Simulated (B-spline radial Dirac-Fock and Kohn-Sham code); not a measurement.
## Ionisation of each subshell: Es⁶²⁺

System: the Es⁶²⁺ ion, configuration [Kr] 4d1; nuclear rms radius 5.8505 fm (A = 252).

The run's input, task.json:

```json
{"items": [{
  "Z": 99,
  "q": 62,
  "cfg": [[1, 0, 2], [2, 0, 2], [2, 1, 6], [3, 0, 2], [3, 1, 6], [3, 2, 10], [4, 0, 2], [4, 1, 6], [4, 2, 1]],
  "A": 252,
  "rrms": 5.8505,
  "do": ["binding"]
}]}
```

Run with: `python xray_run.py task.json out`

The computed values come from a radial atomic solver: multi-electron Dirac-Fock with separately optimised hole states, Breit and Lamb-shift corrections added in first order. No correlation. Energies are counted from the vacuum level.

All terms are in eV, carry their sign (relaxation lowers the binding energy) and add up to the binding energy; ⟨r⟩ is the mean radius of the orbital in the initial state.

```
  subshell  −ε (Koopmans)  relaxation    Breit  self-energy  vacuum polarisation  binding energy  ⟨r⟩ (bohr)
    K (1s)       143196.6      -70.25  -626.35      -463.45               129.66        142166.2       0.012
   L1 (2s)        30713.9      -27.28   -82.66       -80.10                21.90         30545.7       0.050
L2 (2p1/2)        29801.0      -33.19  -134.65       -10.26                 3.39         29626.3       0.040
L3 (2p3/2)        24236.6      -26.14   -68.08        -7.54                -0.61         24134.2       0.051
   M1 (3s)        10624.5       -6.46   -18.58       -19.41                 5.35         10585.4       0.130
M2 (3p1/2)        10219.1       -7.56   -29.87        -3.06                 0.93         10179.6       0.121
M3 (3p3/2)         8855.8       -5.67   -14.68        -2.21                -0.20          8833.0       0.140
M4 (3d3/2)         8245.0       -7.75   -13.25         1.08                -0.22          8224.9       0.120
M5 (3d5/2)         7980.3       -7.00    -9.08         0.43                -0.21          7964.5       0.125
   N1 (4s)         5035.2       -0.89    -6.21        -6.44                 1.78          5023.5       0.261
N2 (4p1/2)         4840.1       -1.05    -9.69        -1.00                 0.32          4828.7       0.256
N3 (4p3/2)         4381.5       -0.78    -4.73        -0.75                -0.07          4375.2       0.283
 N4,5 (4d)         4071.1       -0.87    -3.16         0.20                -0.07          4067.2       0.276
```

For the deepest level, K (1s), the Breit terms make up -0.441 % of the binding energy, QED -0.235 % and orbital relaxation -0.049 %.

Going to the tabulated ground configuration of the next ion removes an electron from N4,5 (4d), computed at 4067.2 eV. NIST lists 4120 ± 15 eV as the ionisation energy of this species (theoretical), +52.82 eV from the computed value. Where a p, d or f shell is open in either ion the computed value averages over both j values and all terms, while the table refers to the lowest levels; that difference holds spin-orbit splitting (largest in heavy or highly charged ions), term energies where several electrons share open shells, and correlation, and it can reach 10 % or more.
